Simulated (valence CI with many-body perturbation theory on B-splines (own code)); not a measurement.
## E1 transitions of Es17+

Calculated by configuration interaction combined with many-body perturbation theory (CI+MBPT): four valence electrons over a frozen Dirac-Fock core [Xe] 4f14 5d10, a basis of 7 s, 7 p, 7 d, 7 f, 4 g, 2 h functions for each j, with the one-electron correlation potential Σ1, the two-electron term Σ2, the three-electron term Σ3, Breit, model QED; selected CI, second order for the rest, scaled by the run's own slope (own B-spline code, finite nucleus).

No measured spectrum was set against this ion. As an estimate, terms of the open shell hold to a few per cent of their energy, and close levels can change places; configurations with another count of f electrons can be misplaced by thousands of cm⁻¹.

Lines 51 to 100 of 474 in falling wavelength, among levels below 491810 cm⁻¹, chosen from the strongest by gf and those to the six lowest levels. Wavelengths and rates use the calculated energies, so an error of 2000 cm⁻¹ moves a line at 449.1 Å by 0.9 % and its rate by three times that or more. Electric multipoles are in the length gauge, E1 and E2 with the static RPA response of the core. Weak lines are less certain than strong ones. Lines between different terms over intervals too small for the method are left out, as are lines whose strength nearly cancels. Where a level lies close to another of its J and parity, the split of strength between their lines is uncertain. The highest levels of a list are the least certain.

Levels are named by their leading jj configuration (3d3/2^4 stands for four electrons in 3d with j = 3/2), which in mixed levels can hold well under half, so a name can repeat and another be missing. Letters in brackets count levels of one name in rising energy.

| λ vac (Å) | Upper | Lower | A (s⁻¹) | log gf | Branch % |
| --- | --- | --- | --- | --- | --- |
| 449.1 | (5f5/2^3 6s) J=3 | (5f5/2^2 6s^2) J=2 | 4.15e+08 | -1.06 | 78.7 |
| 448.9 | (5f5/2 5f7/2 6s 6p3/2) J=4 [d] | (5f5/2 6s^2 6p3/2) J=4 | 2.45e+08 | -1.18 | 1.0 |
| 447.6 | (5f5/2 5f7/2^2 6s) J=2 [e] | (5f7/2^2 6s^2) J=2 | 1.92e+08 | -1.54 | 18.8 |
| 447.1 | (5f5/2^3 6p1/2) J=1 | (5f5/2 5f7/2 6s 6p1/2) J=2 [a] | 7.37e+08 | -1.18 | 10.2 |
| 446.6 | (5f5/2 5f7/2 6s 6p1/2) J=3 [a] | (5f5/2 5f7/2 6s^2) J=4 | 9.39e+07 | -1.71 | 8.0 |
| 446.5 | (5f5/2 5f7/2 6s 6p1/2) J=2 [a] | (5f5/2 5f7/2 6s^2) J=3 | 1.81e+08 | -1.57 | 12.7 |
| 446.3 | (5f5/2^2 5f7/2 6s) J=3 [a] | (5f5/2^2 6s^2) J=2 | 7.38e+07 | -1.81 | 57.9 |
| 446.2 | (5f5/2^4) J=2 | (5f5/2^3 6s) J=2 [b] | 2.03e+08 | -1.52 | 11.1 |
| 446.2 | (5f5/2 5f7/2^2 6s) J=7 [c] | (5f7/2^2 6s^2) J=6 | 1.62e+08 | -1.14 | 24.3 |
| 446.0 | (5f5/2 6s 6p1/2 6p3/2) J=4 | (5f5/2 6s^2 6p3/2) J=3 | 8.65e+08 | -0.63 | 22.8 |
| 445.8 | (5f5/2 5f7/2^2 6s) J=5 [a] | (5f5/2 5f7/2 6s^2) J=4 | 2.47e+07 | -2.09 | 6.7 |
| 445.8 | (5f5/2^3 5f7/2) J=3 [b] | (5f5/2^2 5f7/2 6s) J=2 [c] | 1.90e+08 | -1.40 | 16.6 |
| 444.9 | (5f5/2^2 5f7/2^2) J=5 [b] | (5f5/2 5f7/2^2 6s) J=6 [b] | 9.51e+07 | -1.51 | 4.7 |
| 444.5 | (5f5/2 5f7/2 6s 6p1/2) J=4 [a] | (5f5/2 6s^2 6p1/2) J=3 | 3.06e+07 | -2.09 | 7.9 |
| 444.4 | (5f5/2^2 5f7/2 6p1/2) J=7 | (5f5/2 5f7/2^2 6s) J=6 [a] | 3.10e+08 | -0.86 | 4.8 |
| 444.3 | (5f5/2^3 5f7/2) J=4 [a] | (5f5/2^2 5f7/2 6s) J=5 [b] | 2.69e+08 | -1.15 | 7.5 |
| 443.9 | (5f5/2^2 5f7/2 6s) J=2 [d] | (5f5/2 5f7/2 6s^2) J=3 | 1.06e+08 | -1.81 | 49.5 |
| 443.5 | (5f5/2^3 5f7/2) J=4 [b] | (5f5/2^2 5f7/2 6s) J=3 [d] | 1.43e+08 | -1.42 | 11.9 |
| 443.4 | (5f5/2^2 5f7/2 6p1/2) J=6 [a] | (5f5/2 5f7/2 6s 6p1/2) J=5 [a] | 1.65e+08 | -1.20 | 2.4 |
| 442.6 | (5f5/2^2 5f7/2^2) J=5 [a] | (5f5/2^2 5f7/2 6s) J=4 [d] | 1.57e+08 | -1.30 | 10.6 |
| 442.4 | (5f7/2^2 6s 6p1/2) J=2 [a] | (5f7/2^2 6s^2) J=2 | 2.68e+08 | -1.41 | 25.9 |
| 442.0 | (5f5/2 5f7/2^2 6s) J=5 [d] | (5f7/2^2 6s^2) J=4 | 2.45e+08 | -1.10 | 58.8 |
| 441.8 | (5f5/2^2 5f7/2^2) J=8 | (5f5/2^2 5f7/2 6s) J=7 [b] | 1.26e+08 | -1.20 | 26.1 |
| 441.5 | (5f5/2 5f7/2 6s 6p1/2) J=4 [a] | (5f5/2 5f7/2 6s^2) J=5 | 1.54e+08 | -1.39 | 39.9 |
| 441.4 | (5f5/2 5f7/2 6s 6p1/2) J=3 [a] | (5f5/2 6s^2 6p1/2) J=3 | 8.51e+07 | -1.76 | 7.2 |
| 440.9 | (5f5/2 5f7/2^2 6s) J=6 [d] | (5f7/2^2 6s^2) J=6 | 3.23e+08 | -0.91 | 87.9 |
| 440.4 | (5f5/2^2 5f7/2 6s) J=2 [b] | (5f5/2^2 6s^2) J=2 | 1.39e+08 | -1.69 | 75.3 |
| 439.3 | (5f5/2^3 5f7/2) J=4 [b] | (5f5/2 5f7/2^2 6s) J=5 [a] | 1.22e+08 | -1.50 | 10.2 |
| 439.1 | (5f5/2^2 5f7/2 6s) J=6 [c] | (5f5/2 5f7/2 6s^2) J=5 | 4.34e+08 | -0.79 | 72.7 |
| 439.0 | (5f5/2^2 5f7/2 6p1/2) J=5 [a] | (5f5/2^2 5f7/2 6s) J=6 [b] | 2.45e+08 | -1.11 | 6.1 |
| 438.8 | (5f5/2^2 5f7/2 6p1/2) J=5 [b] | (5f5/2^2 5f7/2 6s) J=6 [c] | 3.53e+08 | -0.95 | 8.5 |
| 437.9 | (5f5/2^4) J=2 | (5f5/2^3 6s) J=2 [a] | 3.84e+08 | -1.26 | 20.9 |
| 437.8 | (5f7/2^2 6s 6p1/2) J=4 | (5f7/2^2 6s^2) J=4 | 3.21e+08 | -1.08 | 40.6 |
| 437.8 | (5f5/2 5f7/2^2 6s) J=5 [a] | (5f5/2 5f7/2 6s^2) J=5 | 1.55e+08 | -1.31 | 42.1 |
| 437.1 | (5f5/2^2 5f7/2 6s) J=5 [a] | (5f5/2^2 6s^2) J=4 | 2.75e+07 | -2.06 | 32.5 |
| 437.1 | (5f5/2 5f7/2 6s 6p1/2) J=2 [a] | (5f5/2 6s^2 6p1/2) J=3 | 4.36e+08 | -1.20 | 30.5 |
| 436.6 | (5f5/2^2 5f7/2 6p1/2) J=5 [a] | (5f5/2^2 5f7/2 6s) J=4 [b] | 1.10e+08 | -1.46 | 2.7 |
| 436.5 | (5f5/2^2 5f7/2 6s) J=3 [d] | (5f5/2 6s^2 6p1/2) J=3 | 8.82e+07 | -1.75 | 16.7 |
| 436.5 | (5f5/2^2 5f7/2 6p1/2) J=3 [b] | (5f5/2 5f7/2^2 6s) J=2 [a] | 1.84e+08 | -1.43 | 5.5 |
| 435.9 | (5f5/2^4) J=2 | (5f5/2^3 6s) J=1 | 7.45e+08 | -0.97 | 40.5 |
| 435.7 | (5f5/2^2 5f7/2 6p1/2) J=7 | (5f5/2^2 5f7/2 6s) J=7 [a] | 8.88e+07 | -1.42 | 1.4 |
| 435.6 | (5f5/2 5f7/2^2 6s) J=1 [c] | (5f5/2 5f7/2 6s^2) J=1 | 4.20e+08 | -1.45 | 47.1 |
| 435.3 | (5f5/2^2 5f7/2^2) J=4 [b] | (5f5/2^2 5f7/2 6s) J=5 [c] | 2.31e+08 | -1.23 | 9.1 |
| 435.2 | (5f5/2 5f7/2 6s 6p1/2) J=6 [a] | (5f5/2 5f7/2 6s^2) J=5 | 9.75e+08 | -0.44 | 98.0 |
| 434.6 | (5f5/2 5f7/2 6s 6p1/2) J=6 [b] | (5f5/2 5f7/2 6s^2) J=6 | 1.37e+08 | -1.30 | 17.5 |
| 434.4 | (5f5/2^2 5f7/2^2) J=8 | (5f5/2^2 5f7/2 6s) J=7 [a] | 1.10e+08 | -1.28 | 22.7 |
| 434.1 | (5f5/2^2 5f7/2 6p1/2) J=6 [b] | (5f5/2 5f7/2^2 6s) J=6 [a] | 2.61e+08 | -1.02 | 4.6 |
| 433.9 | (5f5/2^2 6s 6p1/2) J=5 | (5f5/2^2 6s^2) J=4 | 1.75e+09 | -0.26 | 94.6 |
| 433.5 | (5f5/2^2 5f7/2 6p1/2) J=6 [a] | (5f5/2^2 5f7/2 6s) J=5 [b] | 6.41e+08 | -0.63 | 9.2 |
| 432.9 | (5f5/2^2 5f7/2 6p1/2) J=6 [b] | (5f5/2^2 5f7/2 6s) J=7 [b] | 1.26e+08 | -1.34 | 2.2 |

Question: How does gf follow from A for the line at 433.5 Å?

Answer: gf = 1.4992 × (2J+1)_upper × A / σ², with σ = 230660 cm⁻¹ and 2J+1 = 13: gf = 0.235.

Time and hardware: the run behind this took 5.1 min of wall time on one thread of Intel Xeon at 2.3 GHz. The host was shared with other jobs.
